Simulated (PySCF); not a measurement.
fac-W(N2)3(CO)3, C3N6O3W (singlet state).
Cartesian coordinates in Å at the PBE0-D3(BJ)/def2-SVP level; atoms count from 1:
```
atom  x, y, z in Å
W1    -0.016   -0.023   -0.017
N2    -0.006   -0.004    2.120
N3    -0.009    0.001    3.229
C4    -0.015   -0.028   -2.029
O5    -0.024   -0.041   -3.178
N6     2.121    0.014    0.035
N7     3.230    0.029    0.058
C8    -2.027   -0.047   -0.056
O9    -3.175   -0.071   -0.090
N10    0.008    2.113    0.027
N11    0.014    3.222    0.046
C12   -0.028   -2.035   -0.047
O13   -0.045   -3.182   -0.075
```

Theory: PBE0-D3(BJ)/def2-SVP geometry optimisation, gas phase, def2 core potentials past Kr (PySCF).

Task: Which atoms are bound to W1, and at what distances?

Result: 6 atoms: C8 2.012 Å, C4 2.012 Å, C12 2.012 Å, N10 2.137 Å, N2 2.138 Å, N6 2.138 Å. The nearest atom not counted as bound is O9, at 3.16 Å (others tie with it).

Task: List the angles at W1.

Result: 
```csv
angle,degrees,distance of the outer atoms (Å)
N6–W1–C8,179.6,4.15
N2–W1–C4,179.5,4.15
N10–W1–C12,179.5,4.15
N2–W1–C8,91.4,2.97
C4–W1–N6,91.4,2.97
N6–W1–C12,91.4,2.97
C8–W1–N10,91.4,2.97
C4–W1–N10,91.3,2.97
N2–W1–C12,91.3,2.97
C4–W1–C12,89.0,2.82
C8–W1–C12,89.0,2.82
C4–W1–C8,88.9,2.82
N6–W1–N10,88.3,2.98
N2–W1–N6,88.3,2.98
N2–W1–N10,88.3,2.98
```

Task: What is the shape at W1?

Result: Octahedral: the three widest angles are 179.6°, 179.5° and 179.5°, the others run from 88.3° to 91.4°.

Task: What are the other bond lengths?

Result: N2–N3, N6–N7, N10–N11 1.109 Å; C4–O5, C8–O9, C12–O13 1.148 Å.

Task: Give some angles away from the centre.

Result: W1–N2–N3 179.5°, W1–C4–O5 179.3°.

Task: What are the rotational constants (commonest isotopes, rigid rotor)?

Result: A = 617.4, B = 594.4, C = 594.3 MHz: a prolate symmetric top.

Point group: C3v (every atom within 0.08 Å of its image). Charge 0, singlet. Stationary, but not proved a minimum.

Timing: the PBE0-D3(BJ)/def2-SVP geometry optimisation behind this (13 atoms in its input) took 4.5 min of wall time on one thread of Arm Neoverse V1, with a peak memory of 0.94 GiB. The host was shared, so the time is rough.
